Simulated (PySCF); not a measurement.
C10H12S.
Cartesian coordinates in Å at the PBE0-D3(BJ)/def2-SVP level; atoms count from 1:
```xyz
23
C10H12S angstrom
C     -3.8172    0.9388    1.0785
C     -3.0079    0.9410    0.0184
C     -2.4256   -0.2810   -0.6239
C     -0.9148   -0.3007   -0.6093
C     -0.1771   -0.5869   -1.7632
C      1.2117   -0.6241   -1.7441
C      1.9138   -0.3685   -0.5574
S      3.6724   -0.4378   -0.6493
C      4.1880   -0.0706    1.0331
C      1.1866   -0.0753    0.6021
C     -0.2054   -0.0421    0.5663
H     -4.1238    0.0053    1.5625
H     -4.2096    1.8675    1.5004
H     -2.7169    1.8983   -0.4320
H     -2.8189   -1.1807   -0.1192
H     -2.7654   -0.3399   -1.6720
H     -0.7022   -0.7891   -2.7013
H      1.7630   -0.8508   -2.6605
H      3.8808    0.9387    1.3446
H      3.8104   -0.8167    1.7479
H      5.2855   -0.1173    1.0240
H      1.6965    0.1335    1.5434
H     -0.7564    0.1979    1.4799
```

Jobs on this species (23 atoms, 88 electrons) with PySCF (density fitting). Hardware of each: one thread, AMD EPYC 9R45 (x86_64) (shared host). Times come from a shared host and carry two figures at best. Peak memory is the resident size of the whole Python process, interpreter and libraries included.

```
                level and settings                                                             work  basis functions  SCF cycles  wall time  peak memory
   PBE0/pcSseg-1, IEF-PCM methanol  shieldings, ring-centre shieldings, charges and field gradients              254           ?          ?            ?
      PBE0/pcSseg-1, IEF-PCM water                               shieldings, ring-centre shieldings              254          14       30 s      1.4 GiB
PBE0-D3(BJ)/def2-SVP, grid level 1     geometry optimisation from a GFN2-xTB start shaken at random              218         112    3.4 min     0.94 GiB
```

Question: Fill in the missing figures.

Answer: 
- PBE0/pcSseg-1, IEF-PCM methanol; shieldings, ring-centre shieldings, charges and field gradients: 32 s, 1.4 GiB, 14 SCF cycles

Question: What do all jobs in the table cost together?

Answer: About 4.4 min; the longest takes about 77 % of that, and about 6.8 times as long as the shortest.
